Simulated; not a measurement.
The nobelium ion No+, 101 electrons, occupied as [Hg] 5f14 6p5 7s1 7p1 (not the ground configuration). Method: scalar-relativistic Kohn-Sham, exchange-only B88, spin-unpolarised, spherical densities, point nucleus; computed with a radial shooting solver on a logarithmic mesh with Libxc functionals.

Radial electron density D(r) = 4 pi r^2 rho(r):

```
   r/bohr * D(r) (the largest magnitude, 206, reaches the edge; | marks zero)
0.0008021 |       *
0.0009488 |         *
 0.001113 |           *
 0.001307 |             *
 0.001546 |                *
 0.001814 |                   *
 0.002146 |                      *
 0.002518 |                         *
 0.002979 |                             *
 0.003496 |                                *
 0.004102 |                                   *
 0.004852 |                                      *
 0.005694 |                                       *
 0.006736 |                                        *
 0.007905 |                                       *
 0.009276 |                                      *
  0.01097 |                                    *
  0.01288 |                                   *
  0.01523 |                                  *
  0.01788 |                                    *
  0.02098 |                                        *
  0.02482 |                                             *
  0.02912 |                                                   *
  0.03445 |                                                      *
  0.04043 |                                                     *
  0.04782 |                                                 *
  0.05612 |                                            *
  0.06586 |                                           *
   0.0779 |                                              *
  0.09142 |                                                   *
   0.1081 |                                                     *
   0.1269 |                                               *
   0.1489 |                                       *
   0.1762 |                                  *
   0.2067 |                                     *
   0.2446 |                                        *
    0.287 |                                    *
   0.3395 |                          *
   0.3984 |                 *
   0.4675 |              *
   0.5531 |              *
    0.649 |             *
   0.7678 |           *
    0.901 |        *
    1.057 |     *
    1.251 |   *
    1.468 |  *
    1.736 | *
    2.038 |*
    2.391 |*
    2.828 *
    3.319 *
    3.926 *
    4.608 *
    5.451 *
    6.396 *
    7.506 *
    8.879 *
    10.42 *
    12.33 *
```

D(r) has 5 maxima, at r = 0.00679, 0.0361, 0.103, 0.247, 0.567 bohr, and minima at 0.0145, 0.0643, 0.179, 0.498 bohr, inside which lie 1.81, 10.72, 30.33, 63.29 electrons.

Timing: the run behind this took 0.26 s on one thread (processor not recorded).
